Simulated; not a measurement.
A made-up structure of C2H5OSi (charge +1), closed shell:

C1  (-0.374, -1.399, 1.044)
Si2  (0.527, 0.552, -0.656)
C3  (0.565, -1.060, 0.244)
O4  (-0.863, 1.509, -0.309)
H5  (-1.543, 1.197, 0.308)
H6  (-1.026, 2.380, -0.704)
H7  (1.676, 0.792, -1.534)
H8  (1.391, -1.768, 0.118)
H9  (-0.240, -2.346, 1.501)
(Å)

It is relaxed with PBE-D4/def2-SVP and then PBE0-D4/def2-TZVP. Atoms count as bonded within 1.22 times the sum of their covalent radii (H–H: 0.88 Å). The end point is not checked to be a true minimum.

**Question.** Does its bonding change? (A judgement: the text doesn't fix the answer.)

**Answer.** The calculation gives: Yes. Formed: C1–H5; broken: O4–H5.

Where it ends: The first stage lowers the energy by 5.92 eV in 19 steps. It ends as C₂H₅OSi ([CH2][CH][SiH][OH]), total charge +1:
```xyz
9
angstrom
C -0.5318 -1.1262 0.9910
Si 0.5555 0.6659 -0.7427
C 0.4993 -0.8659 0.1713
O -0.6504 1.6649 -0.5304
H -1.3560 -0.4333 1.1300
H -0.7702 2.5260 -0.9456
H 1.6317 1.0565 -1.6665
H 1.3121 -1.5772 0.0502
H -0.5787 -2.0543 1.5531
```

Labels in which every atom is bracketed show which atoms are joined, not bond orders.

For scale, one of the runs: PBE0-D4/def2-TZVP relaxation, 160 basis functions, launched by `dft run in.yaml --threads 2 --pin off --events-out ev --progress --plain --max-ram 4352MiB`. Hardware: 2 CPU threads of an Arm Neoverse V1, shared host. Wall time about 25 s.
